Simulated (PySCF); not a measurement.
# Indirect couplings

Geometry (Å), atoms numbered from 1 in this order:
```xyz
11

O     2.161   -1.590    1.602
C     1.912   -0.730    0.820
Cl    3.211    0.242    0.080
C     0.579   -0.349    0.363
C     0.189    0.618   -0.540
C    -1.217    0.647   -0.692
Br   -2.104    1.832   -1.837
C    -1.865   -0.285    0.086
S    -0.773   -1.210    1.015
H     0.888    1.270   -1.062
H    -2.938   -0.461    0.148
```

Couplings: B3LYP/pcJ-1 (pcSseg-1 on Br) (without the spin–dipole term) in PySCF, geometry PBE0-D3(BJ)/def2-SVP; gas phase, one conformer, non-relativistic. Couplings are averaged over pairs made equivalent by symmetry, fast rotation or ring inversion, so a value needn't be that of the named pair in this geometry, while other rotamers aren't included; one pair stands for each set, and the list holds those of at least 1.5 Hz over up to four bonds, among pairs with at least one H atom (others weren't computed).

Isotopes: 13C, 1H, 33S. Couplings to quadrupolar nuclei such as 17O and 33S are rarely resolved in practice.

```tsv
pair	bonds	J (Hz)
C5, H10	1	?
C8, H11	1	202.9
C4, H10	2	?
C6, H10	2	2.1
S9, H11	2	?
C2, H10	3	4.3
C4, H11	3	6.8
C5, H11	3	7.2
C8, H10	3	9.9
C2, H11	4	2.5
```

Problem. Estimate the withheld couplings, with signs.

Solution. 
- 1J(C5,H10) = 189.2 Hz (bond length 1.089 Å, sp2 carbon)
- 2J(C4,H10) = 5.3 Hz (angle at C5 123°)
- 2J(S9,H11) = 11.8 Hz (angle at C8 121°)

Relativistic effects of the heavier atoms present are left out.

Timing: the PySCF run behind this (11 atoms in its input) took 37 s of wall time on one thread of Arm Neoverse V2, with a peak memory of 1.2 GiB. The host was shared with other jobs, which can slow a run.
